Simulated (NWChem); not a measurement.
|  | SMILES | formula | geometry optimised at |
|---|---|---|---|
| A | O[Si@H](F)[SiH3] | Si2H5OF | PBE0/def2-SVP |
| B | S[Se]S | H2SeS2 | B3LYP/6-31G* (spherical d) |
| C | NB1C=NC=N1 | C2H4BN3 | B3LYP/6-31G* (spherical d) |
| D | C=C(F)B(O)O | C2H4BFO2 | PBE0/def2-SVP |

**Question.** Rank by dipole moment, lowest first, as NWChem gives it at B97-2/6-31G*. Flexible species stand in one conformer each, which need not be the lowest.

**Answer.** B (0.15 D), D (0.54 D), A (1.58 D), C (3.55 D)
